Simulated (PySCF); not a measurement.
**Correlation energy of Hs⁹³⁺ (hassium, charge +93)**

[Ne] 3s2 3p3, high-spin 4S determinant. Computed with PySCF 2.14 in an even-tempered Gaussian basis (16 s from 40 bohr⁻², ratio 2.5; 10 p from 52 bohr⁻², ratio 2.5; 4 d from 190 bohr⁻², ratio 2.7; 4 f from 290 bohr⁻², ratio 2.7), with no relativity, point nucleus. Frozen: 1s2; 13 electrons correlated; the 17 highest virtual orbitals of each spin left out.

```tsv
level	correlation energy (mhartree)
CCSD	-548.46
(T)	-0.40
CCSD(T)	-548.86
```

Diagnostics: T1 = 7.1e-05, D1 = 0.0002, largest double amplitude 0.016.

A non-relativistic calculation at this Z misses sizeable relativistic shifts. Spin-orbit coupling is strong in this species (close to jj coupling), so the high-spin LS determinant is a model state, not a physical level.

Cost of the coupled-cluster step: about 30 core-seconds, for 13 correlated electrons.

Iterations:

```
CC2 = 0
CCSD nocc = (np.int64(8), np.int64(5)), nmo = (76, 76)
frozen orbitals [[0, 77, 78, 79, 80, 81, 82, 83, 84, 85, 86, 87, 88, 89, 90, 91, 92, 93], [0, 77, 78, 79, 80, 81, 82, 83, 84, 85, 86, 87, 88, 89, 90, 91, 92, 93]]
max_cycle = 100
direct = 0
conv_tol = 1e-08
conv_tol_normt = 1e-06
diis_space = 8
diis_start_cycle = 0
Init t2, MP2 energy = -0.53156772266043
Init E_corr(UCCSD) = -0.531567722660432
cycle = 1  E_corr(UCCSD) = -0.545769184648765  dE = -0.014201462  norm(t1,t2) = 0.00558171
cycle = 2  E_corr(UCCSD) = -0.548018064413723  dE = -0.00224887976  norm(t1,t2) = 0.000952939
cycle = 3  E_corr(UCCSD) = -0.548466024621096  dE = -0.000447960207  norm(t1,t2) = 0.000167567
cycle = 4  E_corr(UCCSD) = -0.548464347842802  dE = 1.67677829e-06  norm(t1,t2) = 2.48069e-06
cycle = 5  E_corr(UCCSD) = -0.548464348578397  dE = -7.35595473e-10  norm(t1,t2) = 6.37854e-09
UCCSD converged
E(UCCSD) = -25095.66599563453  E_corr = -0.548464348578397
UCCSD(T) correction = -0.000395408201303235
```

At this charge a non-relativistic calculation is a model, useful for the Z dependence of the correlation energy.

Spin-orbit coupling is strong in this species, so the high-spin LS determinant is a model state.
